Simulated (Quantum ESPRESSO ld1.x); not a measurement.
The run below uses ld1.x (Quantum ESPRESSO 7.5).

```
 &input
    zed=72.0,
    iswitch=1,
    rel=2,
    dft='PZ',
    config='[Xe] 4f14 5d1 6s2',
    cau_fact=411.108,
    rel_dist='average',
    verbosity='high',
    lsmall=.true.,
    prefix='ld1',
    max_out_wfc=37,
    file_charge='ld1.rho',
 /
```

Command: `OMP_NUM_THREADS=1 ld1.x < ld1.in > ld1.out`

Output:

```
     Program LD1 v.7.5 starts

     --------------------------- All-electron run ----------------------------

     dirac relativistic calculation

     atomic number is 72.00
     dft =PZ   lsd =0 sic =0 latt =0  beta=0.20 tr2=1.0E-14
     Exchange-correlation= PZ
                           (   1   1   0   0   0   0   0)
     mesh =2111 r(mesh) =  99.81654 a.u. xmin = -8.00 dx = 0.00800
     1 Ry =  13.60569312 eV, c = 411.10800000

     n l j   nl                  e(Ry)          e(Ha)          e(eV)
     Spin orbit split results
     1 0 0.5 1S 1( 2.00)   -4457.506959116   -2228.753479558 -60647.4717793
     2 0 0.5 2S 1( 2.00)    -731.924857495    -365.962428747  -9958.3450002
     2 1 0.5 2P 1( 2.00)    -700.747595831    -350.373797915  -9534.1567455
     2 1 1.5 2P 1( 4.00)    -692.505698840    -346.252849420  -9422.0200243
     3 0 0.5 3S 1( 2.00)    -166.002985740     -83.001492870  -2258.5856815
     3 1 0.5 3P 1( 2.00)    -151.666308536     -75.833154268  -2063.5252510
     3 1 1.5 3P 1( 4.00)    -149.921564378     -74.960782189  -2039.7867974
     4 0 0.5 4S 1( 2.00)     -33.028008817     -16.514004408   -449.3689524
     4 1 0.5 4P 1( 2.00)     -27.124866838     -13.562433419   -369.0526142
     4 1 1.5 4P 1( 4.00)     -26.731769221     -13.365884610   -363.7042487
     3 2 1.5 3D 1( 4.00)    -123.359047557     -61.679523778  -1678.3853450
     3 2 2.5 3D 1( 6.00)    -122.909485506     -61.454742753  -1672.2687417
     5 0 0.5 5S 1( 2.00)      -4.884628936      -2.442314468    -66.4587623
     5 1 0.5 5P 1( 2.00)      -3.240324597      -1.620162298    -44.0868621
     5 1 1.5 5P 1( 4.00)      -3.187615056      -1.593807528    -43.3697122
     4 2 1.5 4D 1( 4.00)     -16.104194505      -8.052097253   -219.1087284
     4 2 2.5 4D 1( 6.00)     -16.018341203      -8.009170602   -217.9406348
     4 3 2.5 4F 1( 6.00)      -2.416137256      -1.208068628    -32.8732221
     4 3 3.5 4F 1( 8.00)      -2.400812183      -1.200406091    -32.6647138
     5 2 1.5 5D 1( 0.40)      -0.899615164      -0.449807582    -12.2398879
     5 2 2.5 5D 1( 0.60)      -0.894596069      -0.447298035    -12.1715996
     6 0 0.5 6S 1( 2.00)      -0.824569340      -0.412284670    -11.2188374
     Averaged results
     1 0     1S 1( 2.00)   -4457.506959116   -2228.753479558 -60647.4717793
     2 0     2S 1( 2.00)    -731.924857495    -365.962428747  -9958.3450002
     2 1     2P 1( 6.00)    -695.252997837    -347.626498918  -9459.3989314
     3 0     3S 1( 2.00)    -166.002985740     -83.001492870  -2258.5856815
     3 1     3P 1( 6.00)    -150.503145764     -75.251572882  -2047.6996153
     4 0     4S 1( 2.00)     -33.028008817     -16.514004408   -449.3689524
     4 1     4P 1( 6.00)     -26.862801760     -13.431400880   -365.4870372
     3 2     3D 1(10.00)    -123.089310326     -61.544655163  -1674.7153830
     5 0     5S 1( 2.00)      -4.884628936      -2.442314468    -66.4587623
     5 1     5P 1( 6.00)      -3.205184903      -1.602592451    -43.6087622
     4 2     4D 1(10.00)     -16.052682524      -8.026341262   -218.4078722
     4 3     4F 1(14.00)      -2.407380071      -1.203690036    -32.7540745
     5 2     5D 1( 1.00)      -0.896603707      -0.448301854    -12.1989149
     6 0     6S 1( 2.00)      -0.824569340      -0.412284670    -11.2188374

     final scf error:  6.4E-15 reached in  32 iterations

     Etot =  -28784.900992 Ry,  -14392.450496 Ha, -391638.529475 eV

     Ekin =   29079.691428 Ry,   14539.845714 Ha,  395649.357686 eV
     Encl =  -68794.439954 Ry,  -34397.219977 Ha, -935996.038580 eV
     Eh   =   11503.119973 Ry,    5751.559987 Ha,  156507.920311 eV
     Exc  =    -573.272440 Ry,    -286.636220 Ha,   -7799.768893 eV

     normalization and overlap integrals

     s(1S/1S) =  1.000000  <r> =   0.0208  <r2> =    0.0006  r(max) =   0.0138
     LC norm =  0.99239847 + SC norm =  0.00760153 =  1.00000000
     s(1S/2S) =  0.000000
     s(1S/3S) = -0.000000
     s(1S/4S) =  0.000000
     s(1S/5S) =  0.000000
     s(1S/6S) =  0.000000
     s(2S/2S) =  1.000000  <r> =   0.0881  <r2> =    0.0091  r(max) =   0.0751
     LC norm =  0.99832887 + SC norm =  0.00167113 =  1.00000000
     s(2S/3S) =  0.000000
     s(2S/4S) =  0.000000
     s(2S/5S) =  0.000000
     s(2S/6S) =  0.000000
     s(2P/2P) =  1.000000  <r> =   0.0744  <r2> =    0.0067  r(max) =   0.0582
     LC norm =  0.99831975 + SC norm =  0.00168025 =  1.00000000
     s(2P/3P) =  0.000000
     s(2P/4P) =  0.000000
     s(2P/5P) =  0.000000
     s(2P/2P) =  1.000000  <r> =   0.0752  <r2> =    0.0069  r(max) =   0.0591
     LC norm =  0.99833573 + SC norm =  0.00166427 =  1.00000000
     s(2P/3P) =  0.000000
     s(2P/4P) =  0.000000
     s(2P/5P) =  0.000000
     s(3S/3S) =  1.000000  <r> =   0.2250  <r2> =    0.0577  r(max) =   0.2075
     LC norm =  0.99945195 + SC norm =  0.00054805 =  1.00000000
     s(3S/4S) =  0.000000
     s(3S/5S) =  0.000000
     s(3S/6S) =  0.000000
     s(3P/3P) =  1.000000  <r> =   0.2149  <r2> =    0.0534  r(max) =   0.1962
     LC norm =  0.99945711 + SC norm =  0.00054289 =  1.00000000
     s(3P/4P) =  0.000000
     s(3P/5P) =  0.000000
     s(3P/3P) =  1.000000  <r> =   0.2164  <r2> =    0.0541  r(max) =   0.1978
     LC norm =  0.99946168 + SC norm =  0.00053832 =  1.00000000
     s(3P/4P) =  0.000000
     s(3P/5P) =  0.000000
     s(4S/4S) =  1.000000  <r> =   0.5043  <r2> =    0.2869  r(max) =   0.4692
     LC norm =  0.99982480 + SC norm =  0.00017520 =  1.00000000
     s(4S/5S) =  0.000000
     s(4S/6S) =  0.000000
     s(4P/4P) =  1.000000  <r> =   0.5125  <r2> =    0.2987  r(max) =   0.4730
     LC norm =  0.99983404 + SC norm =  0.00016596 =  1.00000000
     s(4P/5P) =  0.000000
     s(4P/4P) =  1.000000  <r> =   0.5159  <r2> =    0.3027  r(max) =   0.4730
     LC norm =  0.99983583 + SC norm =  0.00016417 =  1.00000000
     s(4P/5P) =  0.000000
     s(3D/3D) =  1.000000  <r> =   0.1900  <r2> =    0.0423  r(max) =   0.1556
     LC norm =  0.99947253 + SC norm =  0.00052747 =  1.00000000
     s(3D/4D) =  0.000000
     s(3D/5D) =  0.000000
     s(3D/3D) =  1.000000  <r> =   0.1905  <r2> =    0.0425  r(max) =   0.1568
     LC norm =  0.99947401 + SC norm =  0.00052599 =  1.00000000
     s(3D/4D) = -0.000000
     s(3D/5D) = -0.000000
     s(5S/5S) =  1.000000  <r> =   1.2251  <r2> =    1.6879  r(max) =   1.0956
     LC norm =  0.99996392 + SC norm =  0.00003608 =  1.00000000
     s(5S/6S) =  0.000000
     s(5P/5P) =  1.000000  <r> =   1.3671  <r2> =    2.1209  r(max) =   1.1869
     LC norm =  0.99997115 + SC norm =  0.00002885 =  1.00000000
     s(5P/5P) =  1.000000  <r> =   1.3781  <r2> =    2.1553  r(max) =   1.1964
     LC norm =  0.99997159 + SC norm =  0.00002841 =  1.00000000
     s(4D/4D) =  1.000000  <r> =   0.5368  <r2> =    0.3342  r(max) =   0.4730
     LC norm =  0.99985638 + SC norm =  0.00014362 =  1.00000000
     s(4D/5D) =  0.000000
     s(4D/4D) =  1.000000  <r> =   0.5381  <r2> =    0.3357  r(max) =   0.4730
     LC norm =  0.99985693 + SC norm =  0.00014307 =  1.00000000
     s(4D/5D) = -0.000000
     s(4F/4F) =  1.000000  <r> =   0.6523  <r2> =    0.5431  r(max) =   0.4472
     LC norm =  0.99990266 + SC norm =  0.00009734 =  1.00000000
     s(4F/4F) =  1.000000  <r> =   0.6535  <r2> =    0.5454  r(max) =   0.4472
     LC norm =  0.99990291 + SC norm =  0.00009709 =  1.00000000
     s(5D/5D) =  1.000000  <r> =   2.0794  <r2> =    5.1274  r(max) =   1.5957
     LC norm =  0.99998750 + SC norm =  0.00001250 =  1.00000000
     s(5D/5D) =  1.000000  <r> =   2.0866  <r2> =    5.1635  r(max) =   1.6086
     LC norm =  0.99998759 + SC norm =  0.00001241 =  1.00000000
     s(6S/6S) =  1.000000  <r> =   3.2999  <r2> =   12.2218  r(max) =   2.9076
     LC norm =  0.99999476 + SC norm =  0.00000524 =  1.00000000

     LC charge = 70.95743706 + SC charge =  0.04256294 = 71.00000000

     ------------------------ End of All-electron run ------------------------
```

Run on one thread of a shared host, so times are rough (Intel(R) Xeon(R) Processor @ 2.60GHz): 0.72 s of CPU time, 1 s wall, 32 iterations on 2111 mesh points.
